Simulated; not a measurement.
Lv, 116 electrons, occupied as [Rn] 5f14 6d10 7s1.5 7p4 6f0.5 (fractional occupations, a model configuration). Method: Dirac Kohn-Sham, PBE, spin-unpolarised, spherical densities, finite nucleus; open shells fill j = l - 1/2 first; Fermi nuclear charge, rms radius 6.12 fm (estimated from 0.836 A^(1/3) + 0.57 fm); computed with a radial shooting solver on a logarithmic mesh with Libxc functionals. Some entries of the table are withheld. Estimate them.

| orbital | occ. | eigenvalue (eV) | r(max) (bohr) |
|---|---|---|---|
| 1s1/2 | 2 | -210983.7 | 0.004763 |
| 2s1/2 | 2 | -43652.83 | (1) |
| 2p1/2 | 2 | -42725.66 | 0.02033 |
| 2p3/2 | 4 | -29407.22 | 0.03314 |
| 3s1/2 | 2 | -11803.80 | 0.09351 |
| 3p1/2 | 2 | -11311.02 | 0.08446 |
| 3p3/2 | 4 | -8070.460 | 0.1091 |
| 3d3/2 | 4 | (2) | 0.08220 |
| 3d5/2 | 6 | (3) | 0.08808 |
| 4s1/2 | 2 | -3441.165 | 0.2075 |
| 4p1/2 | 2 | -3190.595 | 0.2012 |
| 4p3/2 | 4 | -2256.266 | 0.2460 |
| 4d3/2 | 4 | -1859.190 | 0.2320 |
| 4d5/2 | 6 | -1714.697 | 0.2431 |
| 4f5/2 | 6 | -1195.158 | 0.1977 |
| 4f7/2 | 8 | -1152.148 | 0.2024 |
| 5s1/2 | 2 | (4) | 0.4117 |
| 5p1/2 | 2 | -816.9990 | (5) |
| 5p3/2 | 4 | -542.5638 | (6) |
| 5d3/2 | 4 | -372.3820 | 0.5098 |
| 5d5/2 | 6 | -334.5979 | 0.5322 |
| 6s1/2 | 2 | -191.5073 | 0.8033 |
| 6p1/2 | 2 | -147.3481 | 0.8357 |
| 5f5/2 | 6 | -131.4376 | 0.5619 |
| 5f7/2 | 8 | -122.9104 | 0.5736 |
| 6p3/2 | 4 | -84.6635 | 1.023 |
| 6d3/2 | 4 | -32.2403 | 1.181 |
| 6d5/2 | 6 | -26.6537 | 1.249 |
| 7s1/2 | 1.5 | -23.9815 | 1.746 |
| 7p1/2 | 2 | -13.3524 | (7) |
| 7p3/2 | 2 | -6.5335 | (8) |
| 6f5/2 | 0.5 | (9) | 26.82 |

Answer. 
(1) 2s1/2 r(max) (bohr): 0.03223
(2) 3d3/2 eigenvalue (eV): -7261.037
(3) 3d5/2 eigenvalue (eV): -6734.566
(4) 5s1/2 eigenvalue (eV): -932.5410
(5) 5p1/2 r(max) (bohr): 0.4135
(6) 5p3/2 r(max) (bohr): 0.4963
(7) 7p1/2 r(max) (bohr): 1.974
(8) 7p3/2 r(max) (bohr): 2.657
(9) 6f5/2 eigenvalue (eV): -0.2829

Cost: the run behind this took 0.64 s on one thread (processor not recorded).
